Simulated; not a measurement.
Results of a calculation; reference values are marked as such.
Th36+, 54 electrons, occupied as [Kr] 4d10 4f6 5s2 (not the ground configuration).

Code: a radial shooting solver on a logarithmic mesh with Libxc functionals. Model: scalar-relativistic Kohn-Sham, exchange-only B88, spin-unpolarised, spherical densities, finite nucleus; Fermi nuclear charge, rms radius 5.7848 fm.

Energy parts (hartree):
total: -25715.7847
kinetic: 30064.3563
electron-nucleus: -62183.9486
Hartree: 6800.0643
exchange: -396.2567

Orbitals (lengths in bohr, moments of r in powers of bohr; r(max) is where P^2 peaks):
| orbital | occ. | eigenvalue (hartree) | r(max) | <1/r> |
|---|---|---|---|---|
| 1s | 2 | -4088.931 | 0.008453 | 117.9 |
| 2s | 2 | -798.5791 | 0.04996 | 27.78 |
| 2p | 6 | -676.8452 | 0.04242 | 23.49 |
| 3s | 2 | -236.6256 | 0.1411 | 10.30 |
| 3p | 6 | -202.5435 | 0.1432 | 9.084 |
| 3d | 10 | -172.0749 | 0.1169 | 8.446 |
| 4s | 2 | -92.32725 | 0.3090 | 4.665 |
| 4p | 6 | -80.60807 | 0.3266 | 4.179 |
| 4d | 10 | -68.77876 | 0.3255 | 3.844 |
| 4f | 6 | -56.82199 | 0.2748 | 3.572 |
| 5s | 2 | -47.39944 | 0.5905 | 2.457 |
| 5p | 0 | -42.69496 | 0.6314 | 2.246 |
| 5d | 0 | -37.64794 | 0.6632 | 2.075 |
| 5f | 0 | -32.61896 | 0.6746 | 1.913 |
| 6s | 0 | -29.11588 | 0.9871 | 1.530 |

The highest occupied level is 5s at -1289.8 eV. The density falls to 0.001 e/bohr^3 at r = 1.25 bohr. Summed over all electrons, <r^2> = 4.359 bohr^2, which gives a Langevin (diamagnetic) susceptibility term of -3.45 x 10^-6 cm^3/mol. The electron density at the nucleus is 5.74e+06 e/bohr^3 (large components only).

Cost: the run behind this took 0.17 s (wall time) on one thread (processor not recorded).
